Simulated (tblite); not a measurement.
C5H14P2S.
Atom-mapped SMILES: `[CH3:1][CH:2]([CH3:3])[P@@H:4](=[S:5])[CH2:6][CH2:7][PH2:8]` (hydrogens: H9, H10, H11 on C1; H12 on C2; H13, H14, H15 on C3; H16 on P4; H17, H18 on C6; H19, H20 on C7; H21, H22 on P8)

Geometry (GFN2-xTB, Å), atoms numbered from 1 in this order:
```
atom  x, y, z in Å
C1    -1.8621    1.3124   -0.8907
C2    -1.7747    0.3149    0.2561
C3    -2.3620   -1.0457   -0.0974
P4    -0.0376    0.1093    0.8851
S5     0.1249   -0.9733    2.4717
C6     0.9821   -0.4600   -0.5426
C7     2.3902   -0.7482   -0.0418
P8     3.0616    0.7658    0.8047
H9    -1.3945    0.9140   -1.7889
H10   -1.3723    2.2494   -0.6282
H11   -2.9051    1.5254   -1.1174
H12   -2.3121    0.7140    1.1294
H13   -1.9114   -1.4391   -1.0077
H14   -2.1810   -1.7511    0.7137
H15   -3.4359   -0.9687   -0.2549
H16    0.3313    1.4558    1.0031
H17    0.9886    0.3106   -1.3183
H18    0.5200   -1.3700   -0.9421
H19    3.0446   -1.0737   -0.8545
H20    2.3454   -1.5401    0.7147
H21    4.3542    0.2728    0.9556
H22    3.3955    1.4450   -0.3699
```

Computed with GFN2-xTB (tblite): harmonic, unscaled wavenumbers at the GFN2-xTB geometry, gas phase. The method is semi-empirical: single wavenumbers can be off by several per cent or more. Modes of hydrogen on phosphorus can be 10 to 20 % off. One conformer, not necessarily the lowest.

Harmonic wavenumbers (cm⁻¹): 41.7, 53.4, 87.2, 129.5, 146.0, 166.8, 187.9, 203.3, 215.1, 240.6, 285.0, 318.2, 375.6, 425.5, 590.0, 659.3, 691.9, 730.5, 746.2, 772.0, 817.5, 865.4, 901.5, 920.6, 938.2, 942.2, 983.1, 1033.0, 1045.4, 1072.7, 1126.2, 1134.6, 1138.2, 1168.2, 1234.4, 1241.7, 1252.6, 1281.3, 1402.7, 1408.9, 1416.8, 1430.7, 1482.3, 1492.8, 1493.3, 1500.3, 2196.7, 2266.6, 2341.2, 2868.8, 2917.9, 2929.5, 2939.4, 2945.6, 3010.6, 3012.2, 3014.8, 3024.2, 3029.3, 3033.0.

A = 1685, B = 759.4, C = 625.1 MHz; mass 168.029 u (most abundant isotopes); point group C1, symmetry number 1.

Question: Zero-point energy?

Answer: Half the sum of the wavenumbers: 38660 cm⁻¹ = 462.48 kJ/mol.

Question: What is S at 200 K and 1 bar for an ideal gas of classical rigid rotors and harmonic oscillators?

Answer: Translation 164.46, rotation 122.11, vibration 107.81: S = 394.4 J/(mol K).

Question: And Cp and H(200 K) − H(0)?

Answer: Cp = 142.32 J/(mol K), of which vibrations give 109.06 (their classical limit is 60 R = 498.9); H(200 K) − H(0) = 18.30 kJ/mol without the zero-point energy, 11.65 from vibrations.

Question: Which modes carry the vibrational entropy at 200 K?

Answer: 41.7 cm⁻¹: 18.36; 53.4 cm⁻¹: 16.32; 87.2 cm⁻¹: 12.33; 129.5 cm⁻¹: 9.20; 146.0 cm⁻¹: 8.28; 166.8 cm⁻¹: 7.28 J/(mol K); the other 54 give 36.05 together.

Question: How do the functions run with temperature in this model?

Answer: 
| T (K) | S (J/(mol K)) | Cp (J/(mol K)) | H − H(0) (kJ/mol) | G − H(0) (kJ/mol) | ln q(vib) |
| --- | --- | --- | --- | --- | --- |
| 150 | 356.7 | 120.6 | 11.73 | -41.78 | 4.19 |
| 250 | 428.6 | 165.2 | 25.98 | -81.16 | 7.69 |
| 298.15 | 459.6 | 188.2 | 34.49 | -102.55 | 9.31 |
| 400 | 521.6 | 235.4 | 56.09 | -152.56 | 12.63 |
| 600 | 632.0 | 309.4 | 111.01 | -268.16 | 18.89 |
| 900 | 772.4 | 382.1 | 215.62 | -479.50 | 27.59 |

q(vib) and H(0) count from the zero-point level.

Hindered rotation and anharmonicity are outside this model. Other conformers, if any are populated, would add a mixing term that is left out. The structure is chiral; the term R ln 2 for an equal mix with its mirror image is left out.
